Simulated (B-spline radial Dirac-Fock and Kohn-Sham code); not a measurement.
# How the settings move the core levels of Ra⁷⁺

ΔSCF core binding energies without Breit or QED terms, calculated with a radial atomic solver. Keys: rel is the Hamiltonian (dirac, or spin-free x2c and nr, where L3 and M5 stand for the whole 2p and 3d shells), method is hf or an exchange,correlation pair (spin-unpolarised, also for the hole states), nuc the nuclear model, radius_factor scales its radius, rmax is the box in bohr, h the logarithmic mesh step, order the B-spline order, points the quadrature points per cell, c_factor scales the speed of light, and damp, ndamp, maxit and tol steer the iteration. The run stops when the commutator error falls below 10·tol·max(1, Z/10), or the numerical noise floor, and the energy has settled to about 1e-8 Ha; the virial ratio is −V/T.

Base input:

```json
{"items": [{"Z": 88, "q": 7, "cfg": [[1, 0, 2], [2, 0, 2], [2, 1, 6], [3, 0, 2], [3, 1, 6], [3, 2, 10], [4, 0, 2], [4, 1, 6], [4, 2, 10], [4, 3, 14], [5, 0, 2], [5, 1, 6], [5, 2, 10], [6, 0, 2], [6, 1, 1]], "A": 226, "rrms": 5.7211, "do": "settings", "holes": ["K", "L3", "M5"],
  "settings": [{"rel": "dirac", "method": "hf", "nuc": "fermi", "radius_factor": 1.0, "rmax": 45.0, "h": 0.3, "order": 8, "points": 10, "c_factor": 1.0, "maxit": 60, "damp": 0.5, "ndamp": 3, "tol": 1e-08}]}]}
```

The ground state converged in 10 iterations, with total energy -25017.20085 Ha, virial ratio 1.83611 and highest orbital energy -88.50 eV. ΔSCF binding energies: K (1s) 104633.0 eV, L3 (2p3/2) 15587.4 eV, M5 (3d5/2) 3204.7 eV.

Changes from the base run:

```
                            changed setting  Δ total energy (Ha)  Δ K (eV)  Δ L3 (eV)  Δ M5 (eV)  iterations
                              nuc = "gauss"             -0.10519     +1.13      -0.01       0.00          10
                                rel = "x2c"                    ?         ?          ?          ?           ?
rel = "x2c"; radius_factor = 0.5; order = 5            +45.82268    -45.54    +874.49     +57.90          10
                                   h = 0.18             -0.00019      0.00       0.00       0.00          10
                            method = "lda,"            +11.27839    -11.06     -58.77     -26.99           9
                                  order = 5             +0.01577     +0.02      +0.02      +0.02          10
 method = "lda,"; nuc = "gauss"; damp = 0.0            +11.17320     -9.93     -58.78     -26.99          10
```

Task: What does the change rel = "x2c" do?

Result: The total energy moves by +53.19767 Ha and the binding energies by K -125.93 eV, L3 +874.87 eV, M5 +58.00 eV; the run takes 10 iterations.
